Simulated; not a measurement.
The numbers below are computed, except where a source is named.
Question: Neutral fermium: order these configurations by energy. Level of theory: scalar-relativistic Kohn-Sham, PBE, spin-polarised, spherical densities, finite nucleus; Fermi nuclear charge, rms radius of each element as measured or else 0.836 A^(1/3) + 0.57 fm (a radial shooting solver on a logarithmic mesh with Libxc functionals). Open shells are filled with parallel spins first. [Rn] 5f11 6d1 7s2; [Rn] 5f11 7s2 7p1; [Rn] 5f12 6d1 7s1; [Rn] 5f12 7s1 7p1; [Rn] 5f12 7s2; [Rn] 5f13 7s1.

Answer: From the lowest, in eV above it: [Rn] 5f12 7s2 0.000; [Rn] 5f13 7s1 1.127; [Rn] 5f12 7s1 7p1 2.872; [Rn] 5f12 6d1 7s1 2.941; [Rn] 5f11 6d1 7s2 5.382; [Rn] 5f11 7s2 7p1 6.416.

Timing: 6 timed runs behind this took 0.39 to 3.7 s of wall time each (median 0.43 s), on one thread (processor not recorded).
